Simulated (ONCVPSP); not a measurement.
titanium ONCV: all-electron and pseudo phase curves

```
Element                 : Ti
Generator               : ONCVPSP 4.0.1
Type                    : optimised norm-conserving Vanderbilt (ONCV)
Functional              : PBE
Relativity              : scalar-relativistic
Frozen core             : [Ne]
Valence charge          : 12
Reference configuration : 3s2 3p6 3d3 4s1
Partial waves           : 3s+4s: rc 1.85 bohr, ncon 3, nbas 7, qcut 6.1 1/bohr, 2 projectors; 3p: rc 1.00 bohr, ncon 4, nbas 7, qcut 8.9 1/bohr, 2 projectors, debl 2.1 Ha; 3d: rc 2.20 bohr, ncon 3, nbas 7, qcut 7 1/bohr, 2 projectors, debl 2.3 Ha
Local potential         : polynomial inside 0.90 bohr (lpopt 5, dvloc0 0 Ha)
Core correction         : Teter function, fcfact 3.25, rcfact 1.75
```

The phase is arctan(r·R′/R) of the radial function R(r), unwrapped; energies in Ha, scanned from -4 to 5 Ha. A pole is an energy at which the radial function vanishes at the test radius. The pseudo phase is shifted by a multiple of π to meet the all-electron one at the reference energy, and phase errors are pseudo minus all-electron; the curves can meet again beyond the range given. Levels narrower than the energy grid can be missing from the lists of poles.

```
channel  radius (bohr)  reference energy (Ha)  poles, all-electron  poles, pseudo  unbroken range about the reference energy with phases within 0.05 rad  phase error 1 Ha above the reference energy (rad)
      s           1.88                  -0.14          -1.98, 4.25    -1.98, 3.79                                                              below 4.1                                             -0.005
      p           1.02                  -1.31                 3.94           3.93                                                        the whole range                                             -0.000
      d           2.24                  -0.07           0.22, 3.45     0.22, 3.45                                                        the whole range                                             -0.004
```

Phases in the s channel:

| E (Ha) | all-electron | pseudo |
| --- | --- | --- |
| -3.98 | 1.276 | 1.276 |
| -3.74 | 1.252 | 1.252 |
| -3.50 | 1.222 | 1.221 |
| -3.26 | 1.177 | 1.176 |
| -3.02 | 1.103 | 1.103 |
| -2.78 | 0.951 | 0.951 |
| -2.54 | 0.446 | 0.445 |
| -2.30 | -1.002 | -1.002 |
| -2.06 | -1.505 | -1.505 |
| -1.82 | -1.665 | -1.665 |
| -1.58 | -1.752 | -1.752 |
| -1.34 | -1.818 | -1.818 |
| -1.10 | -1.879 | -1.879 |
| -0.86 | -1.944 | -1.944 |
| -0.62 | -2.021 | -2.021 |
| -0.38 | -2.121 | -2.121 |
| -0.14 | -2.260 | -2.260 |
| 0.10 | -2.468 | -2.468 |
| 0.34 | -2.784 | -2.784 |
| 0.58 | -3.209 | -3.212 |
| 0.82 | -3.635 | -3.639 |
| 1.06 | -3.949 | -3.954 |
| 1.30 | -4.154 | -4.160 |
| 1.54 | -4.290 | -4.296 |
| 1.78 | -4.383 | -4.390 |
| 2.02 | -4.452 | -4.460 |
| 2.26 | -4.504 | -4.513 |
| 2.50 | -4.545 | -4.555 |
| 2.74 | -4.579 | -4.591 |
| 2.98 | -4.607 | -4.622 |
| 3.22 | -4.632 | -4.650 |
| 3.46 | -4.653 | -4.676 |
| 3.70 | -4.673 | -4.702 |
| 3.94 | -4.691 | -4.730 |
| 4.18 | -4.708 | -4.763 |
| 4.42 | -4.724 | -4.807 |
| 4.66 | -4.740 | -4.881 |
| 4.90 | -4.756 | -5.068 |

The ONCVPSP run behind this took 3.3 s of wall time on one thread (processor not recorded).
